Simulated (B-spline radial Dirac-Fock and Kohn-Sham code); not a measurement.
**Binding energies of Pu⁴⁰⁺**

System: Pu⁴⁰⁺, [Kr] 4d10 4f8; nuclear rms radius 5.8948 fm (A = 244).

The computed values come from a B-spline atomic structure program: Dirac-Fock ΔSCF + Breit + QED. No correlation. Energies are counted from the vacuum level.

All terms are in eV, carry their sign (relaxation lowers the binding energy) and add up to the binding energy; ⟨r⟩ is the mean radius of the orbital in the initial state.

```tsv
subshell	−ε (Koopmans)	relaxation	Breit	QED	binding energy	⟨r⟩ (bohr)
K	124249.3	-82.60	-517.27	-276.79	123372.6	0.013
L1	24842.4	-40.80	-65.68	-46.50	24689.4	0.055
L2	24004.5	-46.59	-108.32	-4.18	23845.4	0.044
L3	19736.2	-40.30	-57.29	-6.23	19632.4	0.055
M1	7524.6	-15.99	-13.81	-11.05	7483.7	0.142
M2	7145.4	-17.40	-22.77	-1.37	?	0.133
M3	6138.4	-14.59	-11.53	-1.75	6110.6	0.152
M4	5547.4	-17.69	-10.27	0.69	5520.1	0.131
M5	5346.8	-16.73	-7.02	0.20	5323.2	0.136
N1	3003.4	-3.21	-3.94	-3.21	2993.0	0.300
N2	2829.5	-3.40	-6.31	-0.38	2819.4	0.297
N3	2538.6	-2.60	-3.05	-0.50	2532.5	0.328
N4	2262.2	-2.92	-2.51	0.18	2257.0	0.319
N5	2206.6	-2.65	-1.62	0.04	2202.4	0.328
N6,7	1859.2	-3.27	-0.48	0.14	1855.6	0.308
```

Question: Which binding energy belongs in the row of M2?

Answer: 7103.9 eV, the sum of the terms in that row (to rounding).

For the deepest level, K (1s), the Breit terms make up -0.419 % of the binding energy, QED -0.224 % and orbital relaxation -0.067 %.

Spin-orbit splittings: 2p 4213.0 eV, 3p 993.3 eV, 3d 196.9 eV, 4p 286.9 eV, 4d 54.64 eV.

Going to the tabulated ground configuration of the next ion removes an electron from N6,7 (4f), computed at 1855.6 eV. NIST lists 1820 ± 90 eV as the ionisation energy of this species (theoretical), -35.61 eV from the computed value, within the stated uncertainty.
